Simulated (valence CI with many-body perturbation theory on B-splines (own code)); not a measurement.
# Which ion has this spectrum?

A relativistic CI+MBPT calculation for an atom or ion with 73 electrons gives these levels (eV):

| J | Parity | E | g |
| --- | --- | --- | --- |
| 5/2 | even | 0.000 | 1.27 |
| 5/2 | even | 17.536 | 1.34 |
| 7/2 | even | 20.695 | 1.17 |
| 3/2 | even | 21.091 | 1.15 |
| 11/2 | even | 21.491 | 1.10 |
| 9/2 | even | 22.610 | 1.14 |
| 5/2 | even | 23.468 | 1.13 |
| 1/2 | even | 24.366 | 1.76 |
| 7/2 | even | 24.623 | 1.07 |
| 3/2 | even | 29.139 | 0.80 |
| 5/2 | even | 37.999 | 1.33 |
| 7/2 | even | 40.358 | 1.22 |
| 11/2 | even | 40.891 | 1.10 |
| 9/2 | even | 41.224 | 1.15 |

The energies are calculated, and their last digits are not significant.

Which is it?
A. Fm27+
B. Es26+
C. Md28+
D. No29+

D. No29+, ground level (5d3/2^4 5d5/2) J=5/2.

The calculation behind this needed 16 min of wall time on one thread of Intel Xeon at 2.3 GHz. The host was shared with other jobs.
